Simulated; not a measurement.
`N[BH][SbH2]` + `CCCO` → `CC[CH2][SbH2]` + `NBO`  (formal exchange of groups at the Sb–B bond)

Gas-phase electronic energies from the program, PBE0-D4/def2-TZVP geometries. CCSD(T)/CBS is the MP2 limit (def2-TZVPP, def2-QZVPP) plus CCSD(T) − MP2 in def2-TZVPP, frozen cores. This one scheme is used for every species. Functionals use def2-TZVPP. B3LYP here is the variant with VWN-RPA as its local correlation; programs differ in this. def2 core potentials past Kr. For Sb outer-core shells are correlated without core-valence functions, which leaves a few kJ/mol of doubt a bond. One conformer a species, not always the lowest.

Question: Is it downhill or uphill in electronic energy at CCSD(T)/CBS, and by how much? (An estimate is asked.)

Answer: the program gave: Downhill: ΔE = -1.76 eV.

Question: What do these levels give: B3LYP-D4, B2PLYP, HF/def2-TZVPP, MP2/def2-TZVPP, HF/def2-QZVPP, SCS-MP2/def2-QZVPP? (Estimate.)

Answer: The calculation gave: B3LYP-D4 -1.74, B2PLYP -1.75, HF/def2-TZVPP -1.72, MP2/def2-TZVPP -1.83, HF/def2-QZVPP -1.73, SCS-MP2/def2-QZVPP -1.81 eV.

Largest T1 diagnostic among the species: 0.014.

The D4 term adds −0.04 eV with B3LYP and −0.02 eV with PBE0; it sums over pairs of atoms, weighted by their polarisabilities, and B3LYP, whose exchange is more repulsive, gets the larger term.

Wall-clock times of runs on species here (7 to 13 atoms): PBE0-D4/def2-TZVPP single point (4 runs), 1.8 to 4 s each on 2 to 4 threads; PBE0-D4/def2-TZVP vibrational analysis (3 runs), 62 s to 2.4 min each on 2 threads. They ran on Arm Neoverse V2 or Intel Xeon Platinum 8259CL (where recorded). Some hosts were shared, so the times are rough. The program was a development build.
